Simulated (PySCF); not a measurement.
# Bond energies at HF/def2-SVP beside a composite method

PySCF, lowest determinants of a PBE0 search. The composite is CCSD(T) extrapolated to the basis-set limit from two correlation-consistent sets, with core-valence (CV) and scalar-relativistic (SR) terms as its label shows; it has no spin–orbit coupling and nothing beyond (T).

| species | state (unpaired electrons) | De HF (eV) | De composite (eV) | composite | dissociates to |
| --- | --- | --- | --- | --- | --- |
| ZnO | triplet (σ ↑, π ↑) | 0.25 | 1.24 | CCSD(T)/CBS(DT) | Zn + O |
| RbCl | singlet (closed shell) | 3.10 | 4.32 | CCSD(T)/CBS(DT)+CV | Rb + Cl |
| InF | singlet (closed shell) | 3.52 | 5.64 | CCSD(T)/CBS(DT)+CV | In + F |
| BiCl | triplet (π ↑↑) | 1.41 | 2.94 | CCSD(T)/CBS(DT) | Bi + Cl |
| BiF | triplet (π ↑↑) | 1.49 | 3.88 | CCSD(T)/CBS(DT) | Bi + F |
| HAt | singlet (closed shell) | 1.90 | 3.16 | CCSD(T)/CBS(TQ)+CV | H + At |
| SeF | doublet (π ↑) | 1.08 | 3.44 | CCSD(T)/CBS(TQ)+CV | Se + F |
| SH⁺ | triplet (π ↑↑) | 2.61 | 3.73 | CCSD(T)/CBS(TQ)+CV+SR | H + S⁺ |

Task: Does HF bind more or less than the composite, by how much on average, and where is the difference largest?

Result: HF/def2-SVP binds less on average, method and basis taken together: the mean signed difference is -1.62 eV and the mean absolute one 1.62 eV; it is largest for BiF (-2.39 eV).

The molecules are drawn from runs that passed checks on state, spin purity and fit, so the hardest cases are missing and the errors look smaller than over all diatomics.

Correlated steps freeze the inner cores (5 to 19 orbitals); shallow outer-core shells are correlated. UHF and ROHF references stand side by side, which adds small steps between rows. Spin–orbit coupling is left out, which matters for elements this heavy, above all for dissociation energies. For an ion De counts to the pair picked by the measured ionisation energies or electron affinities, which need not be the lowest pair at this level. Where the molecule has an RHF reference, its open-shell atoms are computed with UHF. States were picked by a PBE0 search and need not be the measured ground states.
